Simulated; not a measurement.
A set of 12 reactions (substitution), with CCSD(T)/CBS values in kJ/mol:

```
                                                                    reaction      ΔE
                                `BCCO` + `[SH][GeH3]` → `OC[S][GeH3]` + `BC`     4.8
  `CNB(C)Cl` + `[OH][Ti]([OH])([F])[F]` → `C[O][Ti]([OH])([F])[F]` + `CNBCl`    84.8
                               `CBCOC` + `BN[SiH3]` → `BN(C)[SiH3]` + `BCOC`    88.3
            `C[N]1[AlH][SiH2]1` + `CB(N)O` → `CNB(C)O` + `[NH]1[AlH][SiH2]1`     7.7
                                     `NC(S)C[SiH3]` + H₂S → `NC(S)CS` + SiH₄    44.3
                          `C=CB(F)F` + `[OH][SnH3]` → `C=C[O][SnH3]` + `FBF`    69.4
                       `CC1=C(N)S1` + `CN[SiH3]` → `CN(C)[SiH3]` + `NC1=CS1`    51.4
                        `N#COCF` + `[OH][InH][F]` → `N#C[O][InH][F]` + `OCF`   -45.5
                              `SC1O[SiH2]1` + H₂Se → `[SeH]C1O[SiH2]1` + H₂S     0.3
                                          `O=CCC=O` + HCl → `O=CCCl` + `C=O`    54.8
`N/C=C/C=O` + `[CH3][Al]([OH])[OH]` → `[CH3][Al-]1([OH])[O]C=CC=[O+]1` + NH₃  -118.7
                                          `COC(C)S` + HCl → `COC(C)Cl` + H₂S    -0.8
```

Computed with an electronic-structure code on PBE0-D4/def2-TZVP structures; ΔE is electronic, products minus reactants. CCSD(T)/CBS is the MP2 limit (def2-TZVPP, def2-QZVPP) plus CCSD(T) − MP2 in def2-TZVPP, frozen cores. This one scheme is used for every species. DFT in def2-TZVPP. B3LYP here is the variant with VWN-RPA as its local correlation; programs differ in this. def2 core potentials past Kr. For Ge, In, Se, Sn, Ti outer-core shells are correlated without core-valence functions, which leaves a few kJ/mol of doubt a bond. Scalar relativity is left out up to krypton. One conformer a species, not always the lowest.

Problem. Give the mean, mean absolute and largest difference (level minus CCSD(T)/CBS, kJ/mol) for: PBE-D4, r2SCAN-D4, PBE0-D4, B3LYP-D4, ωB97X-V, ωB97M-V, B2PLYP, r2SCAN, B3LYP, MP2/def2-TZVPP, SCS-MP2/def2-TZVPP, CCSD(T)/def2-TZVPP, HF/CBS(def2), MP2/CBS(def2). (An estimate is asked.)

Solution. The calculation gave: 
```json
{"level": "PBE-D4", "mean": "-0.5", "mean absolute": "4.0", "largest": "-9.4"}
{"level": "r2SCAN-D4", "mean": "-0.3", "mean absolute": "3.7", "largest": "7.2"}
{"level": "PBE0-D4", "mean": "0.0", "mean absolute": "2.4", "largest": "-6.5"}
{"level": "B3LYP-D4", "mean": "-2.2", "mean absolute": "2.9", "largest": "-7.5"}
{"level": "ωB97X-V", "mean": "-1.4", "mean absolute": "2.4", "largest": "-5.5"}
{"level": "ωB97M-V", "mean": "0.1", "mean absolute": "2.0", "largest": "3.2"}
{"level": "B2PLYP", "mean": "-0.5", "mean absolute": "2.9", "largest": "-8.5"}
{"level": "r2SCAN", "mean": "-0.1", "mean absolute": "3.5", "largest": "6.8"}
{"level": "B3LYP", "mean": "-0.5", "mean absolute": "4.7", "largest": "14.2"}
{"level": "MP2/def2-TZVPP", "mean": "1.0", "mean absolute": "2.0", "largest": "5.5"}
{"level": "SCS-MP2/def2-TZVPP", "mean": "-0.4", "mean absolute": "2.6", "largest": "7.3"}
{"level": "CCSD(T)/def2-TZVPP", "mean": "-0.7", "mean absolute": "1.7", "largest": "-4.1"}
{"level": "HF/CBS(def2)", "mean": "-2.6", "mean absolute": "6.3", "largest": "-15.8"}
{"level": "MP2/CBS(def2)", "mean": "1.7", "mean absolute": "2.6", "largest": "7.6"}
```

The largest T1 diagnostic in the set is 0.023, for `[OH][Ti]([OH])([F])[F]` (customary mark 0.02).

CCSD(T)/CBS is a level of theory with its own doubt, and the functionals carry their triple-zeta basis error, so these figures describe this set and don't rank the functionals.

Wall times of runs on species here (2 to 15 atoms): PBE-D4/def2-TZVPP single point (45 runs), 0.2 to 14 s each on 2 to 4 threads, plus one NVIDIA H100 GPU for 2 of the runs; B3LYP-D4/def2-TZVPP single point (45 runs), 0.25 to 16 s each on 2 to 4 threads, plus one NVIDIA H100 GPU for 2 of the runs; wB97X-V/def2-TZVPP single point (45 runs), 0.45 to 15 s each on 2 to 4 threads, plus one NVIDIA H100 GPU for 2 of the runs; CCSD(T)/def2-QZVPP single point (12 runs), 0.95 s to 1.9 min each on 2 to 4 threads, plus one NVIDIA H100 GPU for 4 of the runs; PBE0-D4/def2-TZVP relaxation (45 runs), 0.6 s to 2.1 min each on 2 to 4 threads, plus one NVIDIA H100 GPU for 3 of the runs; PBE0-D4/def2-TZVP vibrational analysis (36 runs), 1.5 s to 5.7 min each on 2 to 4 threads, plus one NVIDIA H100 GPU for 2 of the runs. They ran on various AMD EPYC, Arm Neoverse and Intel Xeon processors (where recorded). Some hosts and some GPUs were shared, so the times are rough. The program was a development build.
